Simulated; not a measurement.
Q: Np32+, 61 electrons, occupied as [Kr] 4d10 4f14 5s1. All-electron calculation, Dirac Kohn-Sham, exchange-only PBE, spin-unpolarised, spherical densities, finite nucleus; Fermi nuclear charge, rms radius 5.7436 fm. Program: a radial shooting solver on a logarithmic mesh with Libxc functionals.

Spin-orbit splittings of the eigenvalues, e(l+1/2) - e(l-1/2), with zeta = 2 splitting/(2l+1) and mean radii in bohr:

| shell | occ. | splitting (eV) | zeta (eV) | <r> j=l-1/2 | <r> j=l+1/2 |
|---|---|---|---|---|---|
| 2p | 6 | 4043 | 2695 | 0.04492 | 0.05527 |
| 3p | 6 | 937.6 | 625.0 | 0.1357 | 0.1542 |
| 3d | 10 | 189.7 | 75.89 | 0.1328 | 0.1382 |
| 4p | 6 | 251.8 | 167.9 | 0.3092 | 0.3440 |
| 4d | 10 | 47.11 | 18.84 | 0.3381 | 0.3482 |
| 4f | 14 | ? | ? | 0.3304 | 0.3350 |
| 5p | 0 | 81.38 | 54.26 | 0.6078 | 0.6579 |

Estimate the 4f splitting.

A: 12.87 eV (zeta = 3.676 eV).

Time and hardware: the calculation behind this took 0.12 s of wall time on one thread (processor not recorded).
